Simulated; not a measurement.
Relaxation path of [H8NSi3]+ (intended: bonds 8 H–Si, 3 N–Si) (bond N2-Si3 stretched by 0.5 A). Level of theory: B3LYP (VWN5)/def2-TZVP, restricted.

```xyz
12

Si    -1.6138     1.1112    -0.0670
N     -0.1817     0.2601    -0.0005
Si    -0.0890    -2.0649    -0.1193
Si     1.4370     1.0982     0.1715
H     -2.1344     1.5821    -1.3386
H     -2.3691     1.4194     1.1389
H      0.4345    -2.3337    -1.4482
H     -1.4895    -2.4488     0.0488
H      0.7747    -2.4614     0.9821
H      1.8892     0.7545     1.5125
H      1.0721     2.5045     0.0256
H      2.2705     0.5789    -0.9058
```
Charge +1, spin multiplicity 1.

Energy above the end point at the optimiser's evaluations (trial steps that it rejected included):

```tsv
evaluation	kcal/mol
1	41.45
2	19.46
3	19.42
4	14.71
5	14.21
6	12.74
7	11.27
8	9.34
9	7.08
10	4.78
11	2.71
12	1.16
13	0.27
14	0.04
15	0.01
16	0.00
```

Distances along the way (Å):

```csv
evaluation,N2–Si3,Si1–N2,Si3–H7
1,2.33,1.67,1.45
4,1.80,1.64,1.47
7,1.81,1.66,1.47
10,1.82,1.64,1.47
13,1.82,1.64,1.47
16,1.83,1.64,1.47
```

Outcome: the intended bonds are there; minimum (C2v).
